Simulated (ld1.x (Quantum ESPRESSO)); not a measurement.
Pseudopotential generation for Fr: TM, PBEsol, scalar-relativistic.

ld1.x (Quantum ESPRESSO) 7.5 input, shortened:

```
&input
   title='Fr', zed=87., rel=1, dft='PBESOL', iswitch=3,
   config='[Rn] 6d0 7s0 7p0'
 /
 &inputp
   pseudotype=2, tm=.true., lloc=2,
   nlcc=.true., new_core_ps=.true., rcore=1.95
 /
3
6S  1  0   2.00   0.00  1.95  1.95  0.0
6P  2  1   6.00   0.00  2.55  2.55  0.0
6D  3  2   0.00   0.00  3.20  3.20  0.0
 &test
   configts(1)='6s2 6p6 6d0 7s0 7p0'
 /
```

Poles of the logarithmic derivatives, all-electron (AE) and pseudo (PS). s: poles at -2.4, 1.8 (AE) and -2.4, 1.0, 3.7 (PS) Ry. p: poles at -1.0, 3.2 (AE) and -1.0, 2.8 (PS) Ry. d: poles at 0.7 (AE) and 0.7, 4.7 (PS) Ry. Test radius 3.50 bohr.

- Cutoffs needed: 35 Ry and 60 Ry (the cutoffs (Ry, on a coarse ladder) from which the occupation-weighted sum of valence levels, in a spherical-Bessel basis at the reference potential, stays within 10 and 1 mRy of its value at 400 Ry)
- Ghost test: no extra level below or beside the all-electron valence levels (s, p, d, f tested) (spherical-Bessel basis up to 400 Ry, 20 bohr box)
- Largest excitation error: +339 meV (all-electron minus pseudo) for 6s1 6p6 6d0 7s1 7p0, out of 7 test configurations

Timing: the run behind this took 1.6 s (wall time) on one thread (processor not recorded).
